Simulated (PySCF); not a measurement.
# NQR parameters of [OsCp(CO)2(CS)]+, [C$_{8}$H$_{5}$O$_{2}$OsS]+

Geometry:
| atom | x (Å) | y (Å) | z (Å) |
| --- | --- | --- | --- |
| Os1 | 0.015 | 0.118 | -0.626 |
| C2 | 0.734 | -1.139 | 1.128 |
| C3 | -0.694 | -1.154 | 1.128 |
| C4 | -1.160 | 0.176 | 1.323 |
| C5 | -0.008 | 1.024 | 1.486 |
| C6 | 1.149 | 0.216 | 1.370 |
| H7 | 1.387 | -2.006 | 1.036 |
| H8 | -1.322 | -2.033 | 0.984 |
| H9 | -2.202 | 0.487 | 1.396 |
| H10 | -0.024 | 2.096 | 1.684 |
| H11 | 2.180 | 0.563 | 1.450 |
| C12 | 1.593 | 0.304 | -1.710 |
| O13 | 2.553 | 0.407 | -2.306 |
| C14 | -0.811 | 1.608 | -1.518 |
| O15 | -1.318 | 2.502 | -1.998 |
| C16 | -0.736 | -1.079 | -1.905 |
| S17 | -1.366 | -2.090 | -2.863 |

Total charge +1.

[PySCF integrals, density fitting: field gradients with picture change; PBE0/pcSseg-1 (x2c-TZVPall-2c with s functions decontracted on Os), 2c X2C, spin–orbit coupling included (SNSO), gas phase, Gaussian nuclear model, structure from PBE0-D3(BJ)/def2-SVP]

Quadrupole moments (barn): 33S -0.0678, 17O -0.02558.

Question: Give Vzz, the asymmetry η and eQq/h.

Answer: 
| nucleus | atoms | Vzz (au) | η | eQq/h (MHz) |
| --- | --- | --- | --- | --- |
| 33S | S17 | -0.275 | 0.38 | 4.38 |
| 17O | O13/O15 | -0.258 | 0.69 | 1.55 |

Question: What do the heavy atoms' gradients become without picture change?

Answer: 
```json
{"atoms": "Os1", "with picture change": "2.531", "without": "2.211"}
```

Vzz in au. Without picture change the untransformed operator acts on decoupled orbitals, whose amplitude near the nucleus is too large, though p and d parts of opposite sign can make the total fall.

Cost: the PySCF run behind this (17 atoms in its input) took 39 min on one thread of Arm Neoverse N1, with a peak memory of 2.8 GiB. The host was shared with other jobs.
